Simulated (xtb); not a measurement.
CdCl$_{2}$, charge -1, doublet, at a GFN2-xTB geometry of the parent state (such geometries of metal compounds can be far from the true shape) (a state made from the parent by changing its charge; the spin is typed, not shown lowest).

Here is a job for xtb.
```
$ xtb mol.xyz --gfn 1 --chrg -1 --uhf 1 --json

# file mol.xyz
3

Cd    -0.39671305     0.18389913    -0.31449633
Cl     1.79622522     0.09929264    -0.90545355
Cl    -0.67609427    -0.61853724     1.79344318
```

**Question.** What total energy does GFN1-xTB (xtb) give?

**Answer.** -9.6219 Eh

**Question.** Give the partial charges in atom order at the level GFN1-xTB.

**Answer.** Cd1 0.12, Cl2 -0.56, Cl3 -0.56
